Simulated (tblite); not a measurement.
Parent: `[CH2:1]=[C:2]1[CH2:3][C@H:4]1[O:5][SiH2:6][F:7]` with C3–C4–O5–Si6 147°, C4–O5–Si6–F7 64°, C4H7FOSi.

The geometries are computed with GFN2-xTB (gas phase). One conformer each, not checked by frequencies here.

```
coordinate of the parent    value
                   C1=C2  1.308 Å
                   C2–C3  1.468 Å
                   C3–C4  1.515 Å
                   C4–O5  1.388 Å
                  O5–Si6  1.607 Å
                  Si6–F7  1.612 Å
                   C2–C4  1.468 Å
                C1–C2–C3   149.3°
                C1–C2–C4   148.4°
                C3–C2–C4    62.1°
                C2–C3–C4    58.9°
                C3–C4–O5   118.1°
                C2–C4–C3    59.0°
                C2–C4–O5   120.3°
               C4–O5–Si6   133.4°
               O5–Si6–F7   109.7°
```

**Question.** How does the shared frame change in `[CH2:1]=[C:2]([CH3:3])[C@@H:4]1[C:5](=[CH2:6])[C@@H:7]1[O:8][SiH2:9][F:10]` with C1–C2–C4–C5 -17°, C5–C7–O8–Si9 -34°, C7–O8–Si9–F10 164°, C7H11FOSi? Atoms pair as C1 = C6, C2 = C5, C3 = C4, C4 = C7, O5 = O8, Si6 = Si9, F7 = F10 (parent first).

**Answer.** 
```json
{"parent": "C1=C2", "relative": "C6=C5", "value in the relative": "1.308 Å", "change": "0.000"}
{"parent": "C2–C3", "relative": "C5–C4", "value in the relative": "1.470 Å", "change": "+0.002"}
{"parent": "C3–C4", "relative": "C4–C7", "value in the relative": "1.535 Å", "change": "+0.020"}
{"parent": "C4–O5", "relative": "C7–O8", "value in the relative": "1.372 Å", "change": "-0.016"}
{"parent": "O5–Si6", "relative": "O8–Si9", "value in the relative": "1.607 Å", "change": "0.000"}
{"parent": "Si6–F7", "relative": "Si9–F10", "value in the relative": "1.602 Å", "change": "-0.010"}
{"parent": "C2–C4", "relative": "C5–C7", "value in the relative": "1.468 Å", "change": "0.000"}
{"parent": "C1–C2–C3", "relative": "C6–C5–C4", "value in the relative": "149.0°", "change": "-0.3"}
{"parent": "C1–C2–C4", "relative": "C6–C5–C7", "value in the relative": "147.7°", "change": "-0.7"}
{"parent": "C3–C2–C4", "relative": "C4–C5–C7", "value in the relative": "63.0°", "change": "+0.9"}
{"parent": "C2–C3–C4", "relative": "C5–C4–C7", "value in the relative": "58.4°", "change": "-0.5"}
{"parent": "C3–C4–O5", "relative": "C4–C7–O8", "value in the relative": "123.4°", "change": "+5.3"}
{"parent": "C2–C4–C3", "relative": "C5–C7–C4", "value in the relative": "58.6°", "change": "-0.4"}
{"parent": "C2–C4–O5", "relative": "C5–C7–O8", "value in the relative": "122.6°", "change": "+2.3"}
{"parent": "C4–O5–Si6", "relative": "C7–O8–Si9", "value in the relative": "136.4°", "change": "+3.0"}
{"parent": "O5–Si6–F7", "relative": "O8–Si9–F10", "value in the relative": "99.8°", "change": "-9.9"}
```

Of the parent's bonds, C3–C4 changes most (+0.020 Å). Bonds of the relative outside the shared frame: C1=C2 1.325, C2–C3 1.498, C2–C4 1.486 Å. Point group C1 → C1.

**Question.** How does the shared frame change in `[CH2:1]=[C:2]1[C@@H:3]([C:4]#[C:5][CH3:6])[C@H:7]1[O:8][SiH2:9][F:10]` with C3–C7–O8–Si9 26°, C7–O8–Si9–F10 162°, C7H9FOSi? Atoms pair as C1 = C1, C2 = C2, C3 = C3, C4 = C7, O5 = O8, Si6 = Si9, F7 = F10 (parent first).

**Answer.** 
```json
{"parent": "C1=C2", "relative": "C1=C2", "value in the relative": "1.308 Å", "change": "0.000"}
{"parent": "C2–C3", "relative": "C2–C3", "value in the relative": "1.479 Å", "change": "+0.011"}
{"parent": "C3–C4", "relative": "C3–C7", "value in the relative": "1.536 Å", "change": "+0.021"}
{"parent": "C4–O5", "relative": "C7–O8", "value in the relative": "1.371 Å", "change": "-0.017"}
{"parent": "O5–Si6", "relative": "O8–Si9", "value in the relative": "1.608 Å", "change": "+0.001"}
{"parent": "Si6–F7", "relative": "Si9–F10", "value in the relative": "1.602 Å", "change": "-0.010"}
{"parent": "C2–C4", "relative": "C2–C7", "value in the relative": "1.466 Å", "change": "-0.002"}
{"parent": "C1–C2–C3", "relative": "C1–C2–C3", "value in the relative": "147.7°", "change": "-1.6"}
{"parent": "C1–C2–C4", "relative": "C1–C2–C7", "value in the relative": "148.8°", "change": "+0.4"}
{"parent": "C3–C2–C4", "relative": "C3–C2–C7", "value in the relative": "62.9°", "change": "+0.8"}
{"parent": "C2–C3–C4", "relative": "C2–C3–C7", "value in the relative": "58.1°", "change": "-0.8"}
{"parent": "C3–C4–O5", "relative": "C3–C7–O8", "value in the relative": "123.8°", "change": "+5.7"}
{"parent": "C2–C4–C3", "relative": "C2–C7–C3", "value in the relative": "59.0°", "change": "0.0"}
{"parent": "C2–C4–O5", "relative": "C2–C7–O8", "value in the relative": "121.9°", "change": "+1.6"}
{"parent": "C4–O5–Si6", "relative": "C7–O8–Si9", "value in the relative": "135.5°", "change": "+2.1"}
{"parent": "O5–Si6–F7", "relative": "O8–Si9–F10", "value in the relative": "100.0°", "change": "-9.7"}
```

Of the parent's bonds, C3–C4 changes most (+0.021 Å). Bonds of the relative outside the shared frame: C3–C4 1.428, C4≡C5 1.201, C5–C6 1.445 Å. Point group C1 → C1.

Time and hardware: 3 timed runs behind this (GFN2-xTB geometry optimisation; inputs of 14 to 21 atoms) took 0.69 to 3.2 s of wall time each, on one thread of Arm Neoverse N1. The hosts were shared with other jobs.
